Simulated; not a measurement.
The numbers below are computed, except where a source is named.
The tin ion Sn3+, 47 electrons, occupied as [Ar] 3d10 4s2 4p5 4d10 5s1 5p1 (not the ground configuration).

Code: a radial shooting solver on a logarithmic mesh with Libxc functionals. Model: Dirac Kohn-Sham, LDA (Slater exchange, Perdew-Wang correlation), spin-unpolarised, spherical densities, point nucleus; open shells fill j = l - 1/2 first.

Energy parts (eV):
total: -167849.198
kinetic: 176707.871
electron-nucleus: -405813.093
Hartree: 65566.608
exchange-correlation: -4310.584

Orbitals (lengths in bohr, moments of r in powers of bohr; r(max) is where P^2 peaks):
| orbital | occ. | eigenvalue (eV) | <r^2> | <r> | r(max) | <r^4> |
|---|---|---|---|---|---|---|
| 1s1/2 | 2 | -29003.41 | 0.001145 | 0.02908 | 0.01879 | 3.416e-06 |
| 2s1/2 | 2 | -4412.605 | 0.01854 | 0.1252 | 0.1063 | 0.0005930 |
| 2p1/2 | 2 | -4126.872 | 0.01377 | 0.1058 | 0.08180 | 0.0003817 |
| 2p3/2 | 4 | -3896.509 | 0.01508 | 0.1112 | 0.08633 | 0.0004486 |
| 3s1/2 | 2 | -883.5639 | 0.1320 | 0.3396 | 0.3081 | 0.02661 |
| 3p1/2 | 2 | -767.2730 | 0.1267 | 0.3302 | 0.2942 | 0.02577 |
| 3p3/2 | 4 | -725.1976 | 0.1353 | 0.3414 | 0.3046 | 0.02925 |
| 3d3/2 | 4 | -518.8060 | 0.1161 | 0.3126 | 0.2490 | 0.02493 |
| 3d5/2 | 6 | -510.1095 | 0.1186 | 0.3162 | 0.2520 | 0.02594 |
| 4s1/2 | 2 | -171.9280 | 0.7472 | 0.8126 | 0.7431 | 0.8282 |
| 4p1/2 | 2 | -132.8738 | 0.8364 | 0.8559 | 0.7676 | 1.075 |
| 4p3/2 | 3 | -125.0285 | 0.8933 | 0.8846 | 0.7921 | 1.228 |
| 4d3/2 | 4 | -63.1482 | 1.275 | 1.042 | 0.8682 | 2.823 |
| 4d5/2 | 6 | -62.0055 | 1.305 | 1.054 | 0.8773 | 2.957 |
| 5s1/2 | 1 | -39.3852 | 4.667 | 2.041 | 1.840 | 31.68 |
| 5p1/2 | 1 | -30.1936 | 6.041 | 2.319 | 2.070 | 53.79 |
| 5p3/2 | 0 | -29.1814 | 6.391 | 2.386 | 2.136 | 59.98 |

The highest occupied level is 5p1/2 at -30.194 eV. The density falls to 0.001 e/bohr^3 at r = 3.63 bohr. Summed over all electrons, <r^2> = 31.85 bohr^2, which gives a Langevin (diamagnetic) susceptibility term of -25.2 x 10^-6 cm^3/mol.

Timing: the run behind this needed 0.15 s on one thread (processor not recorded).
